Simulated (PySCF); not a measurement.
Several structures and their simulated spectra, in scrambled order.

A. SMILES Cc1cp(C)cc1F
B. SMILES O1CCOC(=O)C1=O
C. SMILES C=C[SiH2]CC(=C)C#N
D. SMILES C1=C(OC(F)F)C(=O)OC1

Spectrum 1. ¹H NMR (400 MHz, computed): δ 6.67 (m, 1H), 6.06 (m, 1H), 2.26 (s, 3H), 1.32 (m, 3H). ¹³C{¹H} NMR (computed): δ 172.6 (C), 148.5 (C), 143.8 (CH), 118.7 (CH), 18.4 (CH3), 13.2 (CH3).

Spectrum 2. ¹H NMR (400 MHz, computed): δ 6.53 (m, 1H), 6.48 (m, 1H), 6.31 (m, 1H), 6.08 (br s, 1H), 5.89 (br s, 1H), 4.50 (m, 2H), 1.99 (t, 2H). ¹³C{¹H} NMR (computed): δ 144.5 (CH2), 138.6 (CH), 135.9 (CH2), 128.0 (C), 124.0 (C), 26.1 (CH2).

Spectrum 3. ¹H NMR (400 MHz, computed): δ 8.43 (m, 1H), 6.76 (t, 1H), 5.11 (m, 2H). ¹³C{¹H} NMR (computed): δ 171.1 (C), 150.6 (C), 133.0 (CH), 120.4 (CH), 70.3 (CH2).

Spectrum 4. ¹H NMR (400 MHz, computed): δ 4.50 (s, 4H). ¹³C{¹H} NMR (computed): δ 158.6 (C), 68.7 (CH2).

PySCF 2.14.0 with density-fitted response routines calculation with J: B3LYP/pcJ-1 (spin–dipole term left out of most H,H and C,H couplings), σ from GIAO-PBE0/pcSseg-1 and structure optimised with GFN2-xTB; averaged over atoms made equivalent by symmetry, fast rotation or ring inversion, single conformer, no solvent model, non-relativistic Hamiltonian.

δ = σ(ref) − σ, references computed at the same level: ¹H, ¹³C vs TMS. Multiplet labels drop J under 1 Hz and among equivalent protons, and merge close values. Unscaled 3J(H,H) run several per cent high. Splittings of carbon signals by F and P are missing where no couplings were computed. Where no couplings were computed, multiplicities follow the n + 1 count of equivalent neighbours, and m marks all less simple cases (inequivalent or close neighbours, rings, F or P nearby). Shifts are as computed. Against solution values, carbons near 30 ppm lie about +3 ppm off and those near 130 ppm about +5 ppm. Of 1211 compounds with measured shifts, 218 miss one by over three times the rms of a fit or turn the order of signals round; such compounds aren't used in these exercises.

Task: Which spectrum belongs to which compound?

Result: 1–A, 2–C, 3–D, 4–B.

- Spectrum 1 (A): 6 ¹³C signals; δC 18.4 is a methyl carbon on an unsaturated ring; δC 172.6 is a unsaturated ring carbon.
- Spectrum 2 (C): 6 ¹³C signals; δC 144.5 is a terminal =CH2 carbon; δC 138.6 is an alkene CH.
- Spectrum 3 (D): 5 ¹³C signals; δC 171.1 is an ester carbonyl carbon; δC 150.6 is an alkene carbon bearing oxygen.
- Spectrum 4 (B): 2 ¹³C signals; δC 158.6 is an ester carbonyl carbon; δC 68.7 is an sp3 CH2 bonded to O.

Wall times: PBE0/pcSseg-1 NMR shielding (4 runs, 12 to 17 atoms), 20 to 29 s each; B3LYP/pcJ-1 indirect spin-spin coupling (12 atoms), 35 s. They ran on one thread of various Arm Neoverse and Intel Xeon processors. This isn't a like-for-like benchmark. The hosts were shared, so the times are rough.
